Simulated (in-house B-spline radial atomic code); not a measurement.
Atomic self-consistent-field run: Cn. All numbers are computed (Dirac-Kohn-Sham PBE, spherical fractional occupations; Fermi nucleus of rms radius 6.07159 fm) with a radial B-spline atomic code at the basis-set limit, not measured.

Command:
```bash
python run_scf.py task.json out
```
Settings (nuclear radius in fm, mass in u):
```
Z                112
configuration    [Rn] 5f14 6d10 7s2
hamiltonian      dirac
method           pbe,pbe
spin_polarised   False
nucleus          fermi
rms_radius       6.07159
atomic_mass      285.17723
speed_of_light   137.035999084
```

Output (hartree, bohr):
```
 radial grid: 76 intervals, B-splines of order 8, outer radius 50 bohr

 iter        energy (Eh)    residual
    1      -47348.198291    3.74e+00
    2      -47352.745218    4.73e-01
    3      -47355.566135    1.26e-01
    4      -47355.968991    6.18e-02
    5      -47355.935342    3.32e-02
    6      -47355.973013    2.12e-02
    7      -47355.998762    2.98e-03
    8      -47355.999237    4.65e-04
    9      -47355.999247    1.96e-05
   10      -47355.999247    2.44e-06
   11      -47355.999247    2.51e-07

 total energy                    -47355.99925
 kinetic                           67576.6047
 electron-nucleus                -131135.7157
 Hartree                           16906.3828
 exchange-correlation               -703.2710

 first-order corrections (not in the total)
   Gaunt                            88.8419
   retardation                      -8.9858
   frequency dependence             -2.5269
   Uehling                         -31.0838
   Wichmann-Kroll                    1.9622
   recoil                            0.0438

 orbital      occ     eigenvalue          <r>       <r^2>       <1/r>     <1/r^3>       r_max    small
 1s1/2      2.000     -7031.4260   0.00982589 0.000141052     185.844           -    0.005279  2.06e-01
 2s1/2      2.000     -1428.1768    0.0402758  0.00200123     49.8082           -     0.03464  5.08e-02
 2p1/2      2.000     -1392.8827    0.0312132  0.00128509     50.5715           -     0.02255  5.16e-02
 2p3/2      4.000      -994.4984     0.044609  0.00243293     28.7519     74112.5     0.03458  3.89e-02
 3s1/2      2.000      -382.2539      0.10678   0.0132399     17.4366           -     0.09978  1.79e-02
 3p1/2      2.000      -364.5989    0.0986186   0.0115339     17.5227           -     0.09065  1.80e-02
 3p3/2      4.000      -268.3433     0.122481   0.0175036     11.7167     20150.7      0.1139  1.42e-02
 3d3/2      4.000      -240.2670     0.104373   0.0128054     11.6166     3650.84      0.0861  1.41e-02
 3d5/2      6.000      -223.8156     0.110855   0.0143174      10.755     2428.04     0.09178  1.33e-02
 4s1/2      2.000      -108.8798     0.229231   0.0595817     7.40917           -      0.2211  6.96e-03
 4p1/2      2.000      -100.1681     0.224551   0.0576939     7.34707           -      0.2152  6.89e-03
 4p3/2      4.000       -72.7706     0.268114   0.0817477     5.37585     5906.29      0.2578  5.44e-03
 4d3/2      4.000       -59.1277     0.259489   0.0775886     5.20785     1047.01      0.2438  5.21e-03
 4d5/2      6.000       -54.7014     0.271048   0.0844235     4.89996     670.907      0.2547  4.91e-03
 5s1/2      2.000       -28.0229     0.453933    0.230753      3.4181           -      0.4407  2.63e-03
 5p1/2      2.000       -24.1193     0.461006    0.239081     3.32041           -      0.4444  2.53e-03
 5p3/2      4.000       -16.2936     0.546652    0.335459     2.55629     1679.48      0.5245  1.93e-03
 4f5/2      6.000       -36.7976      0.25033   0.0723196     4.68644     182.555      0.2082  4.55e-03
 4f7/2      8.000       -35.4964     0.255724   0.0753172     4.57174     165.256      0.2128  4.43e-03
 5d3/2      4.000       -10.5847     0.578308    0.379012     2.35287     268.723      0.5421  1.69e-03
 5d5/2      6.000        -9.4767     0.603965    0.413165     2.22569     168.442      0.5647  1.57e-03
 6s1/2      2.000        -4.9393     0.930793    0.965558     1.51416           -       0.875  7.76e-04
 6p1/2      2.000        -3.5378     0.994001     1.10603     1.40191           -      0.9184  6.81e-04
 6p3/2      4.000        -1.9283      1.23221     1.70362     1.06775     319.361       1.114  4.49e-04
 5f5/2      6.000        -2.7599     0.703057    0.575083     1.85088     33.7218      0.6081  1.14e-03
 5f7/2      8.000        -2.5278     0.720095    0.603645     1.80223     29.9495      0.6206  1.09e-03
 6d3/2      4.000        -0.3731      1.66569     3.23995    0.784897     30.0751       1.347  2.45e-04
 6d5/2      6.000        -0.2565      1.82603     3.93969    0.715503     16.8433       1.435  2.05e-04
 7s1/2      2.000        -0.3427      2.46291     6.90401    0.522803           -       2.076  1.06e-04
```


For the Dirac Hamiltonian the kinetic term is c α·p + (β - 1)c².

Time and hardware: the run behind this took 1.5 s of wall time on one thread (processor not recorded).
